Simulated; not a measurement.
Results of a calculation; reference values are marked as such.
Species: Fm LXXXIX. Configuration: [Ne] 3s2.

Code: a radial shooting solver on a logarithmic mesh with Libxc functionals. Model: Dirac Kohn-Sham, LB94 model potential, spin-unpolarised, spherical densities, finite nucleus; Fermi nuclear charge, rms radius 5.89 fm (estimated from 0.836 A^(1/3) + 0.57 fm).

Energy parts (Ry):
kinetic: 64722.4419
electron-nucleus: -113709.7522
Hartree: 2897.6249
(The LB94 potential has no energy functional, so no total or exchange-correlation energy is given.)

Orbitals (lengths in bohr, moments of r in powers of bohr; r(90%) holds 90 % of the orbital's charge):
orbital  occ.  eigenvalue (Ry)  r(90%)
1s1/2       2        -11177.86  0.0224
2s1/2       2        -2687.707  0.0778
2p1/2       2        -2635.549  0.0666
2p3/2       4        -2191.593  0.0810
3s1/2       2        -1095.896   0.177

The highest occupied level is 3s1/2 at -14910.4 eV. The density falls to 0.001 e/bohr^3 at r = 0.37 bohr.

Cost: the run behind this took 0.07 s (wall time) on one thread (processor not recorded).
